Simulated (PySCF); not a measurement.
Al(H)2(Cl)(MeCN) (C₂H₅AlClN), SMILES CC#N.[AlH2][Cl] (of its parts, which are bonded in the computed structure), neutral, multiplicity 1.

The structure is a stationary point at B3LYP-D3(BJ)/def2-SVP. The structure was generated by enumeration; whether it is a known compound was not checked.

Computed with IEF-PCM-B3LYP/def2-SVP run with PySCF.

The values are the electrostatic part of the solvation free energy, E(continuum) − E(gas) at the gas-phase geometry, in a cavity of scaled van der Waals radii (PySCF's table); cavitation and dispersion terms are not included. A continuum can't describe solvent molecules that bind to the metal. In vacuum the orbital gap is 5.53 eV. The dipole moment in vacuum is 8.94 D.

Q: Estimate the values in water (ε = 78.36), n-hexane (ε = 1.88), dichloromethane (ε = 8.93). (The exact figures need the calculation; the answer reports its results.)

A: 
```csv
solvent,ε,ΔG(elec) (kcal/mol),dipole (D),gap (eV)
water,78.36,-13.6,10.57,6.92
n-hexane,1.88,-5.5,9.61,6.11
dichloromethane,8.93,-11.8,10.36,6.75
```
